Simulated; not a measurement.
The gradient vanishes at this geometry of AsH5 (point group C4v).

```xyz
6

As     0.0000     0.0000    -0.0608
H      0.0000     0.0000     1.4354
H      1.5456     0.0000    -0.3436
H      0.0000     1.5456    -0.3436
H     -1.5456     0.0000    -0.3436
H      0.0000    -1.5456    -0.3436
```
Charge 0, spin multiplicity 1.

Problem. A frequency calculation with frozen-core CCSD(T)/def2-TZVP, restricted follows. What does it show?

Solution. First-order saddle, 301i cm⁻¹. Modes (cm⁻¹): 301i, 897, 916, 916, 1187, 1187 (the lowest ones). The lowest imaginary mode moves mainly H4, H3, H6, H5. Stepping along it and relaxing lowers the energy by 1.73 kcal/mol: the bonds are kept, as the stereoisomer [H][As@TB15]([H])([H])([H])[H], in a shape that is trigonal bipyramidal (that point against this one: As–H 1.53/1.59 against 1.50/1.57 Å; sorted bond angles differing by up to 39°), and the point group is then D3h (minimum).
